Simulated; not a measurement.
C10H24O6Ti⁺, relaxed as a doublet with UKS PBE-D4/def2-SVP, starting from the PBE-D4/def2-SVP geometry of the neutral singlet. Force threshold 0.03 eV/Å.

The name describes the singlet; other states may take another shape.

Start:

Cartesian coordinates in Å:
```
Ti 0.1472 -0.6609 -0.6114
O 1.6906 -0.6907 -1.5465
C 2.9017 -1.3998 -1.4427
C 3.9294 -0.6148 -0.6335
H 2.7183 -2.3948 -0.9695
H 3.2882 -1.5937 -2.4711
H 4.8845 -1.1741 -0.5537
H 4.1360 0.3653 -1.1103
H 3.5430 -0.4210 0.3880
O -0.3165 1.1476 -0.7147
C -0.4786 1.8476 -1.9260
C -0.9242 3.2842 -1.6697
H 0.4811 1.8476 -2.5009
H -1.2258 1.3284 -2.5777
H -1.0517 3.8349 -2.6246
H -1.8915 3.3081 -1.1258
H -0.1758 3.8271 -1.0561
O 0.3950 -2.0272 0.6302
C 0.9363 -2.0362 1.9111
C 0.7504 -0.6594 2.5478
O 1.0211 0.2719 1.5051
C 0.9756 1.6351 1.8913
H 2.0273 -2.2806 1.8727
H 0.4550 -2.8085 2.5578
H 1.4413 -0.5045 3.4093
H -0.2970 -0.5198 2.9093
H 0.0270 1.8733 2.4245
H 1.8343 1.8841 2.5546
H 1.0116 2.2264 0.9594
O -1.0543 -1.4479 -1.7611
C -2.2724 -2.0152 -1.3636
C -3.0748 -1.0106 -0.5492
O -2.2740 -0.6452 0.5700
C -2.7307 0.5216 1.2230
H -2.0971 -2.9294 -0.7449
H -2.8691 -2.3208 -2.2551
H -4.0493 -1.4422 -0.2123
H -3.2912 -0.1107 -1.1746
H -2.6436 1.4161 0.5653
H -3.7867 0.4093 1.5627
H -2.0909 0.6793 2.1129
```

```csv
step,energy (eV),largest force component (eV/Å),SCF passes
1,-46104.3287,1.233,73
2,-46104.4413,0.983,43
3,-46104.5127,0.395,43
4,-46104.5311,0.293,36
5,-46104.5378,0.223,37
6,-46104.5448,0.090,36
7,-46104.5454,0.149,35
8,-46104.5502,0.057,35
9,-46104.5518,0.040,35
10,-46104.5530,0.061,31
11,-46104.5536,0.052,30
12,-46104.5542,0.044,35
13,-46104.5546,0.028,35
```

Force components are those of the run's own axes.

End:

| atom | x (Å) | y (Å) | z (Å) |
| --- | --- | --- | --- |
| Ti1 | 0.206 | -0.807 | -0.476 |
| O2 | 1.701 | -0.771 | -1.413 |
| C3 | 3.044 | -1.194 | -1.598 |
| C4 | 3.992 | -0.402 | -0.706 |
| H5 | 3.105 | -2.284 | -1.377 |
| H6 | 3.295 | -1.052 | -2.673 |
| H7 | 5.035 | -0.740 | -0.870 |
| H8 | 3.942 | 0.681 | -0.937 |
| H9 | 3.742 | -0.548 | 0.364 |
| O10 | -0.428 | 1.061 | -0.714 |
| C11 | -0.446 | 1.780 | -1.903 |
| C12 | -0.797 | 3.245 | -1.722 |
| H13 | 0.528 | 1.625 | -2.442 |
| H14 | -1.178 | 1.273 | -2.594 |
| H15 | -0.816 | 3.755 | -2.705 |
| H16 | -1.793 | 3.368 | -1.251 |
| H17 | -0.047 | 3.755 | -1.084 |
| O18 | 0.274 | -2.165 | 0.728 |
| C19 | 0.758 | -2.174 | 2.051 |
| C20 | 0.616 | -0.756 | 2.601 |
| O21 | 0.932 | 0.107 | 1.489 |
| C22 | 1.083 | 1.489 | 1.829 |
| H23 | 1.826 | -2.493 | 2.054 |
| H24 | 0.188 | -2.895 | 2.677 |
| H25 | 1.313 | -0.563 | 3.444 |
| H26 | -0.424 | -0.546 | 2.939 |
| H27 | 0.156 | 1.892 | 2.291 |
| H28 | 1.932 | 1.613 | 2.533 |
| H29 | 1.289 | 2.036 | 0.893 |
| O30 | -1.074 | -1.453 | -1.651 |
| C31 | -2.280 | -2.039 | -1.236 |
| C32 | -3.117 | -0.993 | -0.489 |
| O33 | -2.336 | -0.494 | 0.584 |
| C34 | -2.861 | 0.679 | 1.195 |
| H35 | -2.072 | -2.891 | -0.546 |
| H36 | -2.852 | -2.408 | -2.115 |
| H37 | -4.041 | -1.489 | -0.107 |
| H38 | -3.421 | -0.159 | -1.165 |
| H39 | -3.017 | 1.492 | 0.454 |
| H40 | -3.829 | 0.454 | 1.696 |
| H41 | -2.131 | 1.012 | 1.955 |

By distances, no bond broke or formed. The bond that changes most is Ti1–O21, from 2.47 to 2.29 Å (atoms count from 1).

No frequencies were taken in this run, so the end may be a saddle point.

Hardware: 2 threads of AMD EPYC 7R13 on a shared host and a share (18 GiB) of an NVIDIA H100 80GB HBM3. Wall time 93 s.
